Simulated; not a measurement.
Results at the PBE0-D4/def2-TZVP geometry: HOMO energy (B3LYP/def2-TZVPP) -7.14 eV; HOMO energy (PBE/def2-TZVPP) -6.35 eV; LUMO energy (ωB97M-V/def2-TZVPP) 0.65 eV.

Each molecule was computed in one conformer, which needn't be the lowest.

Question: Which molecule gave them?
A. `B[Se]CC`
B. `O=CSB[SiH3]`
C. `BO[SiH](C)F`
D. `N[SiH](Br)C=O`

Answer: A. The others give `O=CSB[SiH3]`: -7.77, -6.60, -0.39; `BO[SiH](C)F`: -8.36, -7.06, 1.16; `N[SiH](Br)C=O`: -7.05, -5.80, 0.41.

B3LYP here is the variant with VWN-RPA as its local correlation; programs differ in this.

Wall times of runs on species here: PBE0-D4/def2-TZVP relaxation (4 runs), 16 s to 1.9 min each. They ran on 4 threads of various AMD EPYC and Arm Neoverse processors. Shared hosts; development build.
